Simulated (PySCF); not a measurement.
# TDDFT excited states: C2H8O5SSi

Compound: C₂H₈O₅SSi.
Structure used (PBE0-D3(BJ)/def2-SVP), in Å, numbered top down from 1:
```
atom  x, y, z in Å
C1     3.2584   -0.2942   -0.1538
O2     2.1011   -0.2963   -0.9478
Si3    0.5795   -0.6441   -0.4255
O4     0.1018    0.5876    0.6220
C5    -1.0828    1.2609    0.6066
S6    -2.4204    0.2928    1.3582
O7    -3.6782    0.9622    1.0760
O8    -2.0317   -0.1293    2.6802
O9    -2.3485   -1.0456    0.4151
H10    3.3903   -1.2495    0.3862
H11    3.2393    0.5223    0.5886
H12    4.1321   -0.1460   -0.8052
H13   -0.2934   -0.6130   -1.6267
H14    0.5696   -1.9271    0.3212
H15   -1.0313    2.1743    1.2219
H16   -1.4595    1.5254   -0.3996
H17   -3.0425   -0.9688   -0.2580
```

Theory: PySCF 2.14.0, density-fitted response routines, TDDFT wB97X-D/def2-SVPD, vertical, gas phase, core orbitals frozen in the response.

```csv
state,λ (nm),E (eV),f,"main configurations (H = HOMO, L = LUMO)"
S1,158.1,7.84,0.024,"H→L (55%), H→L+2 (16%)"
S2,154.6,8.02,0.0033,"H-1→L+1 (72%), H→L+1 (9%)"
S3,152.7,8.12,0.027,"H→L+1 (35%), H→L (14%), H-1→L+2 (10%)"
S4,150.2,8.25,0.022,"H→L+3 (24%), H→L+5 (12%), H→L+4 (10%)"
S5,149.0,8.32,0.049,"H-1→L+2 (56%), H→L+1 (10%)"
S6,148.0,8.38,0.0055,H-3→L (69%)
S7,146.5,8.46,0.026,"H→L+2 (33%), H-2→L+2 (13%), H-2→L (9%)"
S8,143.2,8.66,0.014,"H-3→L+3 (23%), H-3→L+5 (12%), H-4→L (9%)"
S9,142.2,8.72,0.0017,"H-2→L+1 (25%), H-2→L (9%)"
S10,140.7,8.81,0.017,"H-1→L (20%), H-4→L (17%), H-2→L (9%)"
```

Triplets, Tamm–Dancoff:

| state | E (eV) | λ (nm) | main configurations (H = HOMO, L = LUMO) |
| --- | --- | --- | --- |
| T1 | 7.51 | 165.1 | H→L (31%), H→L+2 (19%), H→L+3 (9%) |
| T2 | 7.81 | 158.9 | H-1→L+1 (66%) |
| T3 | 7.84 | 158.2 | H→L+1 (27%), H→L (14%), H→L+2 (8%) |
| T4 | 7.89 | 157.1 | H→L+3 (16%), H→L (16%), H→L+5 (8%) |

The lowest singlet comes at 158 nm (757 kJ/mol) in the vacuum ultraviolet; it is weak; its leading configuration is HOMO→LUMO (55%). The strongest level in the table is S5 at 8.32 eV (149 nm, f = 0.049). Löwdin shares by element: HOMO oxygen 64% or more (atoms not listed hold the other 36%); LUMO sulfur 28%, oxygen 17% or more, hydrogen 14% or more, silicon 7% (atoms not listed hold the other 34%). Orbital energies (eV): HOMO-3 -11.39, HOMO-2 -11.20, HOMO-1 -10.68, HOMO -10.53, LUMO 1.34, LUMO+1 1.86, LUMO+2 2.12. The listed states span 0.97 eV, and the widest gap between neighbours is 0.20 eV (S7 to S8). Of the 10 states listed, 7 reach f = 0.01 and none stays under 0.0005. All these states lie below the vertical ionisation energy of 10.70 eV (ΔSCF). Only the lowest 10 singlets were computed, as vertical energies without vibronic structure.

One conformer stands for the species.

The TDDFT wB97X-D/def2-SVPD run behind this (17 atoms in its input) needed 4.6 min of wall time on one thread of AMD EPYC 9B45, with a peak memory of 1.3 GiB. The host was shared, so the time is rough.
